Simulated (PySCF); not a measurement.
Magnetic shielding above rings: a mixed set.

Definitions: NICS(0) = −σiso at the ring centroid; NICS(1) = −σiso and NICS(1)zz = −σzz at ±1 Å along the ring normal z. Level: GIAO PBE0/pcSseg-1 (PySCF, non-relativistic, gas phase) on the GFN2-xTB geometries, one conformer each. Atom numbers follow the mapped SMILES.

Question: Order these rings by mean NICS(1)zz, lowest (most negative) first (ppm).
A. ring C2–C4–C5–S6–C7 in `[SiH3:1][C:2]1([SiH3:3])[CH2:4][CH2:5][S:6][CH2:7]1`
B. ring C2–C3–C8–C9 in `[CH2:1]=[C:2]1[C:3]([C:4]([F:5])([F:6])[F:7])=[CH:8]/[C:9]1=[CH:10]/[O:11][CH3:12]`
C. ring C4–C5–N6–C7–P8–C9 in `[CH3:1][C:2](=[O:3])[c:4]1[cH:5][n:6][cH:7][p:8][cH:9]1`
D. ring C2–N3–N4–C6–C7 in `[CH3:1][C:2]1=[N:3][N:4]([SiH3:5])[CH2:6][CH2:7]1`
E. ring C3–C4–P6 in `[CH3:1][O:2][C:3]1=[C:4]([CH3:5])[PH:6]1`
F. ring C3–N4–C5–C6–P7 in `[O:1]=[CH:2][c:3]1[nH:4][cH:5][cH:6][p:7]1`

Answer: F (-27.9), C (-25.9), E (-12.9), A (-8.1), D (-3.3), B (4.6).

| SMILES | ring | NICS(0) | NICS(1) | NICS(1)zz | HOMA | rms pucker (Å) | ring atoms with four or more neighbours |
| --- | --- | --- | --- | --- | --- | --- | --- |
| O=Cc1[nH]ccp1 | 5-membered ring with N and P; formal bonds all aromatic | -11.8 | -11.3 | -27.9 | 0.85 | 0.00 | 0 |
| CC(=O)c1cncpc1 | 6-membered ring with N and P; formal bonds all aromatic | -6.4 | -10.7 | -25.9 | 0.90 | 0.00 | 0 |
| COC1=C(C)P1 | 3-membered ring with P; formal bonds 1 double, 2 single | -28.8 | -6.8 | -12.9 | -1.21 | 0.00 | 0 |
| [SiH3]C1([SiH3])CCSC1 | 5-membered ring with S; formal bonds all single | -9.7 | -5.6 | -8.1 | – | 0.20 | 4 |
| CC1=NN([SiH3])CC1 | 5-membered ring with 2 N; formal bonds 1 double, 4 single | -2.9 | -2.7 | -3.3 | – | 0.01 | 2 |
| C=C1C(C(F)(F)F)=C/C1=C/OC | 4-membered carbocycle; formal bonds 1 double, 3 single | 1.8 | -2.0 | 4.6 | -0.69 | 0.00 | 0 |

NICS(0) gives another order. The isotropic NICS(1) gives the same order. Over the 4 rings with a HOMA value its correlation coefficient with NICS(1)zz is -0.77. HOMA uses Krygowski's 1993 parameters; it is left out where a ring has a four-coordinate atom, a triple bond, no multiple bond or a kind of bond without parameters. NICS(1) and NICS(1)zz are means over the two faces.

Cost: 6 timed runs behind this (PBE0/pcSseg-1 NMR shielding; inputs of 11 to 19 atoms) took 15 to 79 s of wall time each (median 50 s), on one thread of Arm Neoverse N1 or Intel Xeon Platinum 8375C (where recorded). Some hosts were shared with other jobs.
